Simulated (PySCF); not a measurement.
Species: C6H9O2 (doublet state).
Structure used (GFN2-xTB), in Å, numbered top down from 1:
```
atom  x, y, z in Å
C1     0.6551    1.5294    0.6031
C2     0.2298    0.3489    0.0791
O3     0.9074   -0.3493   -0.8794
C4     2.1204    0.1747   -1.3623
C5    -0.9802   -0.2978    0.4760
C6    -1.3172   -1.5884   -0.1826
C7    -1.8757    0.2246    1.4638
O8    -1.7705    1.2573    2.1077
H9     0.0602    2.0137    1.3535
H10    1.5674    2.0069    0.2972
H11    2.4740   -0.5393   -2.1043
H12    2.8643    0.2650   -0.5645
H13    1.9762    1.1501   -1.8375
H14   -0.5204   -2.3144   -0.0153
H15   -1.3851   -1.4524   -1.2628
H16   -2.2555   -1.9905    0.1904
H17   -2.7571   -0.4264    1.6280
```

The hyperfine couplings belong to this conformer and change with its torsions.

The species is `C=C(OC)[C](C)C=O` [radical].

Method: PySCF, UKS B3LYP, pcH-1 on C H O, non-relativistic, mean-field spin-orbit, GIAO. Isolated species at its GFN2-xTB geometry (one conformer only). Couplings are sensitive to structure, and on GFN2-xTB geometries they can be far from those on DFT ones. Stability of the SCF solution: not tested. ⟨S²⟩ is 0.774 where a pure state has 0.75.

(1) Give the principal g shifts and their parts.

(2) How much does each term add to the isotropic shift?

(3) What effective moment and Curie constant follow for a powder?

(4) At 9.47 GHz, how far is the centre of the isotropic spectrum from where a free electron (g = 2.002319) resonates?

(5) In a frozen sample, at which fields do the three g values resonate at 9.5, 34, 94 and 263 GHz (hyperfine left aside), and which band first spreads them over more than twice a line width of 0.5 mT?

## Answers

(1) 
```json
{"Δg (ppm)": "relativistic mass correction", "1": "-168", "2": "-168", "3": "-168"}
{"Δg (ppm)": "gauge correction", "1": "-12", "2": "25", "3": "33"}
{"Δg (ppm)": "orbital Zeeman/spin–orbit", "1": "-5", "2": "1410", "3": "4256"}
{"Δg (ppm)": "total", "1": "-185", "2": "1267", "3": "4121"}
```

So g = 2.00213, 2.00359, 2.00644 and g_iso = 2.00405; the tensor is rhombic: the two nearest values differ by 34 % of g3 − g1. Axes: g2 points within 8° of the C1–H10 bond and g3 points within 11° of the C7–O8 bond.

(2) The orbital-Zeeman/spin–orbit term 1887, the mass correction -168 and the gauge correction 15 ppm, for a total of 1735 ppm. The orbital-Zeeman/spin–orbit term is the largest in size. The mass correction is the same along every axis, so the anisotropy comes from the other two: their spans along these axes are 45 (gauge) and 4261 ppm (orbital Zeeman/spin–orbit).

(3) With the mean of g² = 4.0162 and S(S+1) = 0.75: μ_eff = √(⟨g²⟩S(S+1)) = 1.736 μB and χT = 0.12505·⟨g²⟩·S(S+1) = 0.377 cm³ K/mol (cgs; spin-Hamiltonian part alone).

(4) B = hν/(g μB) with μB/h = 13.99624 MHz/mT gives 337.91 mT for the free electron and 337.62 mT at g_iso, 0.29 mT lower.

(5) 
```tsv
band	GHz	B(g3) mT	B(g2) mT	B(g1) mT	spread mT
X	9.5	338.29	338.77	339.01	0.73
Q	34.0	1210.71	1212.44	1213.32	2.60
W	94.0	3347.26	3352.03	3354.46	7.20
J	263.0	9365.22	9378.56	9385.36	20.14
```

The spread grows in proportion to the frequency. Q band is the first where it exceeds 1.0 mT.

The Mulliken spin populations are largest on C5 (+0.56), C1 (+0.49), O8 (+0.22) and C2 (-0.18). Three atoms exceed +0.15. The angles at C5 add up to 360.0°, so it is planar.

The HOMO–LUMO gaps are 5.45 eV among the α and 3.46 eV among the β orbitals.

Time and hardware: the PySCF run behind this (17 atoms in its input) needed 1.7 min (wall time) on one thread of Arm Neoverse V1, with a peak memory of 1.1 GiB. The host was shared with other jobs, which can slow a run.
